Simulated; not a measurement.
Abstraction of F: C3H8BF + CH7Si2 → C3H8B + CH7FSi2

Species: C3H8BF `CCB(C)F`, singlet; CH7Si2 `[SiH2]C[SiH3]`, doublet; C3H8B `C[B]CC`, doublet; CH7FSi2 `F[SiH2]C[SiH3]`, singlet. A radical takes F: the energy is the difference in strength between the B–F bond broken and the Si–F bond made.

Shapes, held fixed at every level: PBE0-D4/def2-TZVP. Flexible molecules stand in one conformer, not always the lowest. Programs: an electronic-structure code. Electronic energies: no zero-point or thermal term.

```
               level                    kind  ΔE (kJ/mol)  less CCSD(T)/CBS estimate core time (sum over the molecules)
       HF/def2-TZVPP            Hartree–Fock        +57.4                       -8.5                                  –
 B3LYP-D4/def2-TZVPP           global hybrid        +71.4                       +5.5                               61 s
  PBE0-D4/def2-TZVPP           global hybrid        +76.4                      +10.5                               45 s
  wB97M-V/def2-TZVPP  range-separated hybrid        +72.5                       +6.6                            2.7 min
  wB97X-V/def2-TZVPP  range-separated hybrid        +70.0                       +4.1                            2.1 min
   B2PLYP/def2-TZVPP           double hybrid        +70.4                       +4.5                               81 s
  CCSD(T)/def2-TZVPP   coupled cluster or CI        +73.0                       +7.1                             21 min
CCSD(T)/CBS estimate   coupled cluster or CI        +65.9                        0.0                             24 min
```

The highest level, CCSD(T)/CBS estimate, gives ΔE = +65.9 kJ/mol; the levels span +57.4 to +76.4. The column of differences is taken from that level and isn't an error. No measured value is set beside it here. Open shells run unrestricted unless RO is named. The CBS estimate extrapolates MP2 from def2-TZVPP and def2-QZVPP and adds CCSD(T) − MP2 in the triple-zeta set, cores frozen. Core time is wall time times threads, on shared x86 and Arm servers, and rough.

Run times: 27 of the runs behind this (inputs of 10 to 13 atoms) needed 1.7 s to 4.9 min of wall time each (median 6.5 s), on 2 to 4 threads of various Arm Neoverse and Intel Xeon processors (where recorded), plus one NVIDIA H100 GPU for one of the runs. Of these: PBE0-D4/def2-TZVPP single point (4 runs), 1.7 to 6.5 s each on 2 to 4 threads; PBE0-D4/def2-TZVP vibrational analysis (3 runs), 52 s to 4.9 min each on 2 to 4 threads. The times give a sense of scale, and aren't a controlled comparison. Some hosts and some GPUs were shared, and the program was a development build.
